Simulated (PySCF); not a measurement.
PBE against B3LYP for molecules with a metal or metalloid centre: dipole moment.

Values in D, from PySCF. Where two bases are given, the first is that of PBE. B3LYP is a level with its own limits.

| system | basis | PBE | B3LYP | PBE − B3LYP |
|---|---|---|---|---|
| F[SiH2]S[SiH](F)F singlet | def2-TZVP | 0.99 | 1.10 | -0.11 |
| Ge(Me)(Vi)2(OH) singlet | def2-SVP | 1.43 | 1.51 | -0.09 |
| Sn(F)3(nBu) singlet | def2-SVP | 5.85 | 6.17 | -0.33 |
| Te(NH2)(SiMe3) singlet | def2-SVP | 0.48 | 0.37 | 0.11 |
| Te(H)(GeH3) singlet | def2-TZVP | 0.67 | 0.69 | -0.02 |
| C[SiH](C)O[SiH2]OB(O)O singlet | def2-SVP | 0.72 | 0.71 | 0.00 |
| Ga(OH)(OEt)(NH2) singlet | def2-TZVP | 1.99 | 2.03 | -0.04 |
| Hf(Cl)3(OSiH3) singlet | def2-TZVP | 2.16 | 2.18 | -0.01 |
| Te(iPr)(SH) singlet | def2-TZVP | 2.06 | 2.09 | -0.03 |
| Cd(NH2)2 singlet | def2-TZVP | 1.50 | 1.61 | -0.11 |
| Bi(I)3 singlet | def2-TZVP | 2.44 | 2.64 | -0.20 |
| Cd(I)(NH2) singlet | def2-TZVP | 2.16 | 2.17 | -0.01 |
| Se(Et)(GeH3) singlet | def2-TZVP | 1.47 | 1.49 | -0.02 |
| In(H)2(OiPr) singlet | def2-TZVP | 1.20 | 1.37 | -0.17 |
| Si(H)2(Et)(NMe2) singlet | def2-SVP | 0.81 | 0.79 | 0.02 |
| In(H)(F)2 singlet | def2-TZVP | 3.36 | 3.58 | -0.22 |
| In(H)(F)(OH) singlet | def2-TZVP | 1.63 | 1.77 | -0.15 |
| Mg(OMe)(SMe) singlet | def2-TZVP | 1.27 | 1.30 | -0.03 |
| Bc1cccc(F)c1 singlet | def2-TZVP | 1.58 | 1.56 | 0.02 |
| O=Cc1cccc(O[SiH3])c1 singlet | def2-SVP | 3.73 | 3.77 | -0.04 |
| [Cl][Ti]([Cl])([Cl])[Cl] singlet | def2-TZVP | 0.00 | 0.00 | 0.00 |
| CC[SiH2][SiH2][Si](Cl)(Cl)Cl singlet | def2-SVP | 1.57 | 1.66 | -0.08 |
| Fc1cc[c]([GeH3])s1 singlet | def2-TZVP | 1.18 | 1.36 | -0.18 |
| F/C=C\[Si](F)(F)F singlet | def2-TZVP | 3.23 | 3.39 | -0.17 |

The mean difference from B3LYP is -0.08 D (median -0.04) and the mean absolute one 0.09 D (median 0.06); PBE lies above in 4 and below in 20 of 24 cases. It is closest for [Cl][Ti]([Cl])([Cl])[Cl] singlet (0.00), C[SiH](C)O[SiH2]OB(O)O singlet (0.00), Cd(I)(NH2) singlet (-0.01) and furthest off for Sn(F)3(nBu) singlet (-0.33), In(H)(F)2 singlet (-0.22), Bi(I)3 singlet (-0.20).
